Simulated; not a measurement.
Someone proposes this structure and relaxes it. YCl3 (intended: SMILES [Cl][Y]([Cl])[Cl]), every atom displaced at random, sigma 0.20 A.

```xyz
4

Y     -0.0689    -0.6166    -0.4621
Cl     1.9377    -0.0400    -0.2119
Cl    -0.6953    -0.5815     1.5173
Cl    -1.1734     1.2381    -0.8434
```
Charge 0, spin multiplicity 1.

Problem. Describe the outcome of relaxing it with PBE0/def2-TZVP with def2 ECPs, restricted.

Solution. After 9 energy evaluations the energy has fallen by 322.7 kJ/mol and the intended bonds are there. The end point (D3h): minimum.

Final geometry:
Bond lengths (Å): Y1–Cl2 2.435, Y1–Cl3 2.435, Y1–Cl4 2.435; angles (°): Cl2–Y1–Cl3 120.0, Cl2–Y1–Cl4 120.0, Cl3–Y1–Cl4 120.0.

Bonds are judged by distance (1.2 times the sum of covalent radii, 1.32 for bridging hydrogen, 1.5 where pieces are held stiffly; atoms across a flat four-ring of two O, N, S or halogen bridges, and doubly bridged s-block atoms, are not joined).
